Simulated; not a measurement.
**Ligand exchange: C3H9N + C3H9AlS → C3H8S + C3H10AlN**

Species: C3H9N `CCCN`, singlet; C3H9AlS `C[CH](C)[AlH][SH]`, singlet; C3H8S (1-propanethiol) `CCCS`, singlet; C3H10AlN `C[CH](C)[AlH][NH2]`, singlet. The partners trade NH2 for SH: C–NH2 and Al–SH bonds give way to C–SH and Al–NH2.

Shapes, held fixed at every level: PBE0-D4/def2-TZVP. Flexible molecules stand in one conformer, not always the lowest. Programs: an electronic-structure code. Electronic energies: no zero-point or thermal term.

**Question.** Estimate ΔE of this reaction.

**Answer.** The highest level, CCSD(T)/CBS estimate, gives ΔE = -1.1 kJ/mol; the levels span -2.0 to +6.1. That is about zero within the method's error. They disagree on the sign: 3 of 7 are positive. The column of differences is taken from that level and isn't an error. No measured value is set beside it here. The CBS estimate extrapolates MP2 from def2-TZVPP and def2-QZVPP and adds CCSD(T) − MP2 in the triple-zeta set, cores frozen.

| level | kind | ΔE (kJ/mol) | less CCSD(T)/CBS estimate |
| --- | --- | --- | --- |
| PBE-D4/def2-TZVPP | GGA | +4.3 | +5.4 |
| B3LYP-D4/def2-TZVPP | global hybrid | -1.9 | -0.8 |
| PBE0-D4/def2-TZVPP | global hybrid | +6.1 | +7.2 |
| wB97M-V/def2-TZVPP | range-separated hybrid | -0.4 | +0.7 |
| B2PLYP/def2-TZVPP | double hybrid | -2.0 | -0.9 |
| CCSD/def2-TZVPP | coupled cluster or CI | +1.0 | +2.1 |
| CCSD(T)/CBS estimate | coupled cluster or CI | -1.1 | 0.0 |

Run times: 28 of the runs behind this (inputs of 12 to 15 atoms) took 2 s to 15 min of wall time each (median 8.3 s), on 1 to 4 threads of various AMD EPYC, Arm Neoverse and Intel Xeon processors, plus one NVIDIA H100 GPU for 7 of the runs. The hosts and some GPUs were shared, so the times are rough. The program was a development build.
